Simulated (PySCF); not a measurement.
## Peak assignment

Molfile (atoms numbered from 1):
```
C5H11NSi2
     RDKit          3D

 19 19  0  0  0  0  0  0  0  0999 V2000
   -2.6547    1.0345   -0.7229 Si  0  0  0  0  0  4  0  0  0  0  0  0
   -1.6819   -0.1516    0.3864 C   0  0  0  0  0  0  0  0  0  0  0  0
   -0.2539   -0.2644   -0.0415 C   0  0  0  0  0  0  0  0  0  0  0  0
    0.2450   -0.9819   -1.1744 C   0  0  0  0  0  0  0  0  0  0  0  0
    1.6055   -0.7990   -1.2142 C   0  0  0  0  0  0  0  0  0  0  0  0
    1.9798    0.0034   -0.1570 N   0  0  0  0  0  0  0  0  0  0  0  0
    3.5943    0.6728    0.1143 Si  0  0  0  0  0  4  0  0  0  0  0  0
    0.8387    0.3320    0.5500 C   0  0  0  0  0  0  0  0  0  0  0  0
   -4.0848    1.1203   -0.2847 H   0  0  0  0  0  0  0  0  0  0  0  0
   -2.6236    0.5613   -2.1408 H   0  0  0  0  0  0  0  0  0  0  0  0
   -2.0528    2.4014   -0.6595 H   0  0  0  0  0  0  0  0  0  0  0  0
   -1.7523    0.2133    1.4238 H   0  0  0  0  0  0  0  0  0  0  0  0
   -2.1803   -1.1354    0.3656 H   0  0  0  0  0  0  0  0  0  0  0  0
   -0.3398   -1.5814   -1.8705 H   0  0  0  0  0  0  0  0  0  0  0  0
    2.3463   -1.1907   -1.9093 H   0  0  0  0  0  0  0  0  0  0  0  0
    3.7640    1.9891   -0.5673 H   0  0  0  0  0  0  0  0  0  0  0  0
    4.5703   -0.3076   -0.4361 H   0  0  0  0  0  0  0  0  0  0  0  0
    3.7658    0.8477    1.5832 H   0  0  0  0  0  0  0  0  0  0  0  0
    0.8902    0.9595    1.4388 H   0  0  0  0  0  0  0  0  0  0  0  0
  1  2  1  0
  2  3  1  0
  3  4  1  0
  4  5  2  0
  5  6  1  0
  6  7  1  0
  6  8  1  0
  8  3  2  0
  1  9  1  0
  1 10  1  0
  1 11  1  0
  2 12  1  0
  2 13  1  0
  4 14  1  0
  5 15  1  0
  7 16  1  0
  7 17  1  0
  7 18  1  0
  8 19  1  0
M  END
```

[PySCF 2.14: coordinates at the PBE0-D3(BJ)/def2-SVP level; σ from GIAO-PBE0/pcSseg-1; one computed conformer; equivalent nuclei averaged; non-relativistic; isolated molecule]

References, each an isolated molecule treated in the same way: ¹³C (σref 184.41), ¹H (σref 31.27) against TMS.

**Question.** Assign these signals to the numbered atoms. ¹³C{¹H} NMR (computed): δ 130.2 (C), 130.0 (CH), 125.0 (CH), 119.1 (CH), 9.5 (CH2).

**Answer.** 
| δ (ppm) | atoms | environment | reason |
| --- | --- | --- | --- |
| 130.2 | C3 | substituted aromatic carbon | – |
| 130.0 | C5 | aromatic CH next to a ring nitrogen | – |
| 125.0 | C8 | aromatic CH next to a ring nitrogen | – |
| 119.1 | C4 | aromatic CH | – |
| 9.5 | C2 | sp3 CH2 bonded to Si, on an aromatic ring | an electropositive neighbour leaves it electron-rich and shielded |

C3 and C5 lie closer than the usual error of such a calculation, so a measured spectrum could show them in the other order.

**Question.** Assign these signals to the numbered atoms. ¹H NMR (600 MHz, computed): δ 6.62 (m, 1H), 6.47 (m, 1H), 6.38 (m, 1H), 4.96 (s, 3H), 3.94 (t, 3H), 2.06 (q, 2H).

**Answer.** 
```tsv
δ (ppm)	atoms	environment	reason
6.62	H15	hydrogen on an aromatic CH next to a ring nitrogen	aromatic region
6.47	H19	hydrogen on an aromatic CH next to a ring nitrogen	–
6.38	H14	hydrogen on an aromatic CH	the ring current deshields protons in the ring plane
4.96	H16/H17/H18	hydrogen on a silicon bonded to N	–
3.94	H9/H10/H11	hydrogen on a silicon bonded to C	–
2.06	H12/H13	hydrogen on an sp3 CH2 bonded to Si, on an aromatic ring	benzylic-type position, deshielded by the ring
```

H19 and H14 lie closer than the usual error of such a calculation, so a measured spectrum could show them in the other order.

Shifts are as computed. Against solution values, carbons near 30 ppm lie about +2 ppm off and those near 130 ppm about +5 ppm. Of 1211 compounds with measured shifts, 218 miss one by over three times the rms of a fit or turn the order of signals round; such compounds aren't used in these exercises. No couplings were computed; multiplicities are counted from neighbouring protons, with m where these are inequivalent, close in shift, in a saturated or five-membered ring or joined by F or P, and br s for small geminal =CH2 splittings.

Run time: the PBE0/pcSseg-1 NMR shielding run behind this (19 atoms in its input) needed 73 s on one thread of Arm Neoverse N1, with a peak memory of 0.88 GiB. The host was shared with other jobs, which can slow a run.
